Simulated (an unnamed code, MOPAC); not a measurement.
adamantane-like cage (HSn)3(isopropylSn)S6, neutral singlet in the gas phase. In the def2 sets core potentials replace the inner electrons of Sn.

Z-matrix (Å, degrees):
```
Sn
C 1 2.1626
H 2 1.1030 1 103.72
C 2 1.5212 3 110.15 1 116.82
H 4 1.1009 2 112.27 3 -54.72
H 4 1.1021 5 107.75 2 123.31
H 4 1.1036 5 107.61 6 115.37
C 2 1.5214 3 110.14 4 126.33
H 8 1.1009 2 112.29 3 54.79
H 8 1.1021 9 107.77 2 -123.31
H 8 1.1036 9 107.58 10 -115.37
S 1 2.4261 2 108.10 3 60.83
Sn 12 2.4137 1 104.24 2 178.11
H 13 1.7063 12 107.02 1 179.78
S 13 2.4178 14 106.47 12 -120.19
S 13 2.4183 14 106.43 15 -119.72
Sn 16 2.4184 13 103.92 14 179.58
H 17 1.7063 16 106.42 13 -179.58
S 17 2.4138 18 107.01 16 120.05
S 17 2.4178 18 106.47 16 -119.67
Sn 15 2.4188 13 103.84 14 -179.63
H 21 1.7064 15 106.38 13 179.59
S 21 2.4113 22 107.22 15 -120.25
```
Charge 0, multiplicity 1.

All levels are single points at this geometry (PBE0-D3(BJ)/def2-SVP); Pople sets use spherical d functions. Orbital energies aren't observables, and empty levels follow the basis.

```csv
level,HOMO (eV),LUMO (eV),gap (eV),dipole (D),"vertical IE, Delta-SCF (eV)"
B3LYP-D3(BJ)/def2-SVP in the unnamed code,-7.01,-2.03,4.98,2.03,–
CAM-B3LYP-D3(BJ)/def2-SVP in the unnamed code,-8.55,-0.82,7.74,1.90,–
PBE-D3(BJ)/def2-SVP in the unnamed code,-6.09,-2.64,3.46,2.14,–
AM1 in MOPAC,-9.76,-3.84,5.92,1.93,–
PM3 in MOPAC,-10.30,-3.92,6.38,2.13,–
PM6 in MOPAC,-9.71,-2.00,7.72,0.96,–
PM7 in MOPAC,-9.33,-1.74,7.59,0.35,–
```

The unnamed code is a first-principles code.
